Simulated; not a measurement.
Isoelectronic series with 11 electrons, each ion in its NIST ground configuration. All-electron calculation, scalar-relativistic Kohn-Sham, BLYP, spin-polarised, spherical densities, finite nucleus; open shells are filled with parallel spins first (spin-orbit coupling, left out, can overturn this in heavy ions); Fermi nuclear charge, rms radius of each element as measured or else 0.836 A^(1/3) + 0.57 fm. Program: a radial shooting solver on a logarithmic mesh with Libxc functionals. Total energies (hartree) and orbital eigenvalues (eV) (* marks an orbital that is empty in some or all of the ions):

Sm51+: configuration [Ne] 3s1; E (hartree) -7675.4053; 3p up* -4390.033; 3s down* -4605.149; 3s up -4625.996; 2p down -10427.19; 2p up -10430.66; 2s down -11208.92
Ho56+: configuration [Ne] 3s1; E (hartree) -9092.7936; 3p up* -5277.966; 3s down* -5557.898; 3s up -5580.875; 2p down -12480.62; 2p up -12484.48; 2s down -13494.14
Hf61+: configuration [Ne] 3s1; E (hartree) -10653.7786; 3p up* -6254.227; 3s down* -6617.887; 3s up -6643.022; 2p down -14734.22; 2p up -14738.50; 2s down -16046.53
Ir66+: configuration [Ne] 3s1; E (hartree) -12367.3998; 3p up* -7321.182; 3s down* -7792.629; 3s up -7819.950; 2p down -17193.39; 2p up -17198.12; 2s down -18889.56
Pb71+: configuration [Ne] 3s1; E (hartree) -14244.2893; 3p up* -8481.457; 3s down* -9091.130; 3s up -9120.664; 2p down -19864.09; 2p up -19869.30; 2s down -22051.59
Fr76+: configuration [Ne] 3s1; E (hartree) -16297.1306; 3p up* -9737.953; 3s down* -10524.29; 3s up -10556.07; 2p down -22752.83; 2p up -22758.55; 2s down -25567.33
U81+: configuration [Ne] 3s1; E (hartree) -18541.7174; 3p up* -11093.86; 3s down* -12105.69; 3s up -12139.73; 2p down -25866.71; 2p up -25873.00; 2s down -29480.63
Bk86+: configuration [Ne] 3s1; E (hartree) -20998.5204; 3p up* -12552.67; 3s down* -13852.82; 3s up -13889.15; 2p down -29213.43; 2p up -29220.35; 2s down -33848.85
No91+: configuration [Ne] 3s1; E (hartree) -23690.1246; 3p up* -14118.27; 3s down* -15786.04; 3s up -15824.68; 2p down -32801.50; 2p up -32809.12; 2s down -38739.49
Bh96+: configuration [Ne] 3s1; E (hartree) -26647.5890; 3p up* -15794.87; 3s down* -17932.67; 3s up -17973.65; 2p down -36640.05; 2p up -36648.45; 2s down -44244.85

Cost: 10 timed runs behind this took 0.11 to 0.12 s of wall time each (median 0.12 s), on one thread (processor not recorded).
